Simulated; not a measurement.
`C[SiH](N)N` + H₂S → `C[SiH](N)S` + NH₃  (ligand exchange at the Si–N bond)

Program: an electronic-structure code. Geometries: PBE0-D4/def2-TZVP. ΔE: electronic, gas phase. CCSD(T)/CBS is the MP2 limit (def2-TZVPP, def2-QZVPP) plus CCSD(T) − MP2 in def2-TZVPP, frozen cores. This one scheme is used for every species. Functionals use def2-TZVPP. B3LYP here is the variant with VWN-RPA as its local correlation; programs differ in this. One conformer a species, not always the lowest.

**Question.** Is it downhill or uphill in electronic energy at CCSD(T)/CBS, and by how much? (Best estimate.)

**Answer.** The program gave: Downhill: ΔE = -6.1 kJ/mol.

**Question.** What do these levels give: PBE-D4, r2SCAN-D4, B3LYP-D4, ωB97X-V, ωB97M-V, B2PLYP, PBE0, B3LYP, MP2/def2-TZVPP, SCS-MP2/def2-TZVPP, HF/CBS(def2), MP2/CBS(def2)? (Best estimate.)

**Answer.** Computed: PBE-D4 -14.1, r2SCAN-D4 -8.5, B3LYP-D4 -4.9, ωB97X-V -5.1, ωB97M-V -4.4, B2PLYP -3.0, PBE0 -10.4, B3LYP -2.0, MP2/def2-TZVPP -6.6, SCS-MP2/def2-TZVPP -3.0, HF/CBS(def2) 5.1, MP2/CBS(def2) -9.2 kJ/mol.

Largest T1 diagnostic among the species: 0.010.

In def2-TZVPP, CCSD(T) changes the Hartree–Fock value by −7.4 kJ/mol (the triples alone add −2.2 kJ/mol) and MP2 changes it by −10.6 kJ/mol.

Wall times of runs on species here (3 to 12 atoms): B97M-V/def2-TZVPP single point (3 runs), 0.55 to 7 s each; CCSD(T)/def2-TZVPP single point (4 runs), 0.3 s to 1.7 min each. They ran on 2 to 4 threads of AMD EPYC 7R13 or Arm Neoverse V2 (where recorded). Some hosts were shared, so the times are rough. The program was a development build.
